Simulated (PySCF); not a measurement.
PySCF was given this input:
```python
from pyscf import gto, scf, mp

mol = gto.M(
    atom='''
C    -0.15812136    0.84949158    0.00022359
C     0.97259348    1.42818972    0.01535444
Cl   -0.33990486   -0.95740851   -0.00651845
H    -1.13412407    1.30084788   -0.01044600
H     2.02567392    1.30900905    0.02779152
''',
    basis='sto-3g',
    spin=1,
    verbose=4,
)

mf = scf.UHF(mol)
mf.kernel()

pt = mp.MP2(mf, frozen=7)
pt.kernel()
print('E(MP2) = %.10f' % pt.e_tot)
```

Q: What is the computed SCF-reference dipole moment (MP2/STO-3G (PySCF))?

A: 2.17 D

Q: What is the computed number of basis functions (MP2/STO-3G)?

A: 21

Q: Give the SCF-reference <S^2> at the level MP2/STO-3G.

A: 1.057

Q: What is the computed total energy (MP2/STO-3G)?

A: -530.5218 Eh

These values belong to the state on which the SCF converged, which isn't shown to be the lowest.
